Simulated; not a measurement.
Results of a calculation; reference values are marked as such.
The americium ion Am26+, 69 electrons, occupied as [Xe] 4f14 5d1. Level of theory: non-relativistic Kohn-Sham, LDA (Slater exchange, Perdew-Wang correlation), spin-unpolarised, spherical densities, point nucleus; relativity is left out, which matters for an element this heavy (a radial shooting solver on a logarithmic mesh with Libxc functionals).

Unscreened Slater integrals over Kohn-Sham orbitals (eV). Empty in this configuration: 6s.

F0(5d,5d): 34.268
F2(5d,5d): 18.246
F4(5d,5d): 12.651
F0(5d,5p): 34.990
F2(5d,5p): 18.713
G1(5d,5p): 23.749
G3(5d,5p): 15.227
F0(5d,5s): 35.337
G2(5d,5s): 18.559
F0(5d,4f): 42.776
F2(5d,4f): 12.824
F4(5d,4f): 6.4911
G1(5d,4f): 3.6442
G3(5d,4f): 3.9380
G5(5d,4f): 3.3445
F0(5d,6s): 25.481
G2(5d,6s): 3.0502
F0(5p,5p): 35.788
F2(5p,5p): 19.349
F0(5p,5s): 36.166
G1(5p,5s): 25.108
F0(5p,4f): 44.148
F2(5p,4f): 13.784
G2(5p,4f): 3.9099
G4(5p,4f): 3.7419
F0(5p,6s): 25.737
G1(5p,6s): 2.5624
F0(5s,5s): 36.564
F0(5s,4f): 44.860
G3(5s,4f): 3.9764
F0(5s,6s): 25.859
G0(5s,6s): 1.8320
F0(4f,4f): 76.520
F2(4f,4f): 40.021
F4(4f,4f): 25.980
F6(4f,4f): 18.962
F0(4f,6s): 28.956
G3(4f,6s): 1.3340
F0(6s,6s): 21.928

Derived for the open shells (J is the average intra-shell exchange parameter used in DFT+U). 5d: Racah B = F2/49 - 5 F4/441 = 0.2289 eV, C = 35 F4/441 = 1.004 eV, C/B = 4.39, F4/F2 = 0.693, J = (F2 + F4)/14 = 2.207 eV.

Timing: the calculation behind this took 0.1 s on one thread (processor not recorded).
